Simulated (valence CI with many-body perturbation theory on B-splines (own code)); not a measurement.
Values are calculated unless marked as measured or tabulated.
## Ladder of approximations for Og86+

Method: configuration interaction combined with many-body perturbation theory (CI+MBPT): four valence electrons over a frozen Dirac-Fock core [Ar] 3d10, radial functions for each j: 11 s, 11 p, 9 d, 7 f, 5 g, 2 h, 1 i, with the one-electron correlation potential Σ1, the two-electron term Σ2, the three-electron term Σ3, Breit, model QED; selected CI, second order for the rest (own B-spline code, finite nucleus).

No measured spectrum was set against this ion. As an estimate, large intervals hold to a few tenths of a per cent, small ones and those within an open d or f shell to about a per cent. The list stops below the first excitations out of the core. The start configuration was taken from a lighter ion of the sequence.

Each rung adds one term. CI alone is the Dirac-Coulomb CI over the frozen core; QED comes last and gives the full result, which names the levels. Energies are above (4s^2 4p1/2^2) J=0 on the same rung, in eV.

Levels are named by their leading jj configuration (3d3/2^4 stands for four electrons in 3d with j = 3/2), which in mixed levels can hold well under half, so a name can repeat and another be missing.

```
                 Level  CI alone     Σ1     Σ2     Σ3   Breit    QED    Full
(4s^2 4p1/2 4p3/2) J=1    1323.1  +1.13  +0.85  +0.05  -14.56  -0.06  1310.5
(4s^2 4p1/2 4p3/2) J=2    1330.3  +1.12  +0.79  +0.03  -14.84  -0.06  1317.4
(4s 4p1/2^2 4p3/2) J=2    1544.5  +0.72  +0.72  +0.10   -6.48  -6.84  1532.7
(4s 4p1/2^2 4p3/2) J=1    1570.8  +0.72  -0.02  +0.05   -6.63  -6.66  1558.3
(4s^2 4p1/2 4d3/2) J=2    1645.6  +0.58  +0.61  +0.05  -14.86  -2.76  1629.3
(4s^2 4p1/2 4d3/2) J=1    1684.2  +0.60  -0.89  -0.01  -14.43  -2.93  1666.5
(4s 4p1/2^2 4d3/2) J=1    1869.0  +0.18  +0.38  +0.09   -6.00  -9.55  1854.1
(4s 4p1/2^2 4d3/2) J=2    1877.7  +0.19  +0.32  +0.06   -6.33  -9.53  1862.4
(4s^2 4p1/2 4d5/2) J=2    1888.5  +0.94  -0.22  +0.04  -17.61  -2.37  1869.3
(4s^2 4p1/2 4d5/2) J=3    1891.7  +0.94  -0.08  +0.02  -18.06  -2.36  1872.2
(4s 4p1/2^2 4d5/2) J=3    2107.8  +0.54  -0.21  +0.09   -9.71  -9.09  2089.4
(4s 4p1/2^2 4d5/2) J=2    2122.9  +0.54  -0.42  +0.04   -9.30  -9.12  2104.6
(4s^2 4p1/2 4f5/2) J=3    2221.3  +0.79  -0.13  -0.12  -19.38  -2.98  2199.5
(4s^2 4p1/2 4f5/2) J=2    2235.0  +0.79  -0.19  -0.18  -18.83  -3.01  2213.6
(4s^2 4p1/2 4f7/2) J=3    2302.7  +1.06  -0.21  -0.16  -20.83  -2.80  2279.7
(4s^2 4p1/2 4f7/2) J=4    2304.3  +1.07  -0.02  -0.18  -21.53  -2.74  2280.9
(4s 4p1/2^2 4f5/2) J=2    2445.4  +0.39  -0.40  -0.11  -10.47  -9.77  2425.0
(4s 4p1/2^2 4f5/2) J=3    2449.5  +0.39  -0.32  -0.13  -10.81  -9.77  2428.9
(4s 4p1/2^2 4f7/2) J=4    2523.7  +0.67  -0.28  -0.13  -12.96  -9.53  2501.5
```

The middle columns are the shifts that each term adds.

**Question.** How does the ionisation energy move along the ladder, and which term matters most?

**Answer.** CI alone 9029.5, + Σ1 9032.5, + Σ2 9034.0, + Σ3 9033.8, + Breit 9010.5, + QED 9008.1 eV. The largest step is Breit, -23.2 eV.

Cost: the calculation behind this took 3.7 min on one thread of Arm Neoverse V2. The host was shared, so the time is rough.
